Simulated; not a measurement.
Values are calculated unless marked as measured or tabulated.
Q: Spin polarisation of the 4f9 shell in neutral terbium. Start: [Xe] 4f(up 4.5, down 4.5) 6s2; electrons of 4f are moved from spin down to spin up, other shells keep equal spins. Code: a radial shooting solver on a logarithmic mesh with Libxc functionals. Model: non-relativistic Kohn-Sham, PBEsol, spin-polarised, spherical densities, point nucleus. Estimate the energy gained and the exchange splitting at a moment of 5 Bohr magnetons.

A: At moment 5 the spin-polarisation energy is -4.679 eV and the 4f exchange splitting 3.737 eV, that is 0.747 eV per Bohr magneton; E = -I m^2/4 would give I = 0.749 eV.

Timing: of two timed runs behind this, the shorter took 0.29 s of wall time and the longer 0.3 s, on one thread (processor not recorded).
